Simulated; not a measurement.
Start from `P[SiH2]CCl` and change one atom or group to get `[SiH3][SiH2]CCl`.

PBE0-D4/def2-TZVP geometries, multiplicity 1. Each molecule was computed in one conformer, which needn't be the lowest.

```
                                          property  `P[SiH2]CCl`
                 HOMO energy (PBE/def2-TZVPP) / eV         -6.53
size of the dipole moment (ωB97M-V/def2-TZVPP) / D          1.54
             HOMO–LUMO gap (B3LYP/def2-TZVPP) / eV          7.29
             HOMO energy (ωB97M-V/def2-TZVPP) / eV         -9.78
               LUMO energy (B3LYP/def2-TZVPP) / eV         -0.15
             LUMO energy (ωB97M-V/def2-TZVPP) / eV          1.87
```

(1) Give the same properties after the change, and the shifts. (An estimate is asked.)

Results:

(1) The program gave:
```json
{"property": "HOMO energy (PBE/def2-TZVPP) / eV", "`[SiH3][SiH2]CCl`": "-6.65", "shift": "-0.12"}
{"property": "size of the dipole moment (ωB97M-V/def2-TZVPP) / D", "`[SiH3][SiH2]CCl`": "1.56", "shift": "0.02"}
{"property": "HOMO–LUMO gap (B3LYP/def2-TZVPP) / eV", "`[SiH3][SiH2]CCl`": "7.02", "shift": "-0.27"}
{"property": "HOMO energy (ωB97M-V/def2-TZVPP) / eV", "`[SiH3][SiH2]CCl`": "-10.01", "shift": "-0.23"}
{"property": "LUMO energy (B3LYP/def2-TZVPP) / eV", "`[SiH3][SiH2]CCl`": "-0.65", "shift": "-0.50"}
{"property": "LUMO energy (ωB97M-V/def2-TZVPP) / eV", "`[SiH3][SiH2]CCl`": "1.33", "shift": "-0.54"}
```

With PBE0 the HOMO falls by 0.24 eV and the LUMO falls by 0.55 eV, so the gap narrows by about 0.31 eV. PBE moves the HOMO by -0.12 eV and ωB97M-V by -0.23 eV. Dipoles are sizes alone; their direction can turn.

B3LYP here is the variant with VWN-RPA as its local correlation; programs differ in this.

Positive LUMOs are unbound, so they and the gaps depend on the basis.

Wall-clock times of runs on species here (10 to 11 atoms): PBE0-D4/def2-TZVPP single point (2 runs), 2.9 to 5 s each on 2 to 4 threads; wB97M-V/def2-TZVPP single point (2 runs), 11 to 20 s each on 2 to 4 threads; B97M-V/def2-TZVPP single point, 17 s on 2 threads; PBE0-D4/def2-TZVP relaxation (2 runs), 21 to 44 s each on 2 to 4 threads; PBE0-D4/def2-TZVP vibrational analysis, 3.4 min on 2 threads. They ran on Arm Neoverse V1 or Arm Neoverse V2. The hosts were shared, so the times are rough. The program was a development build.
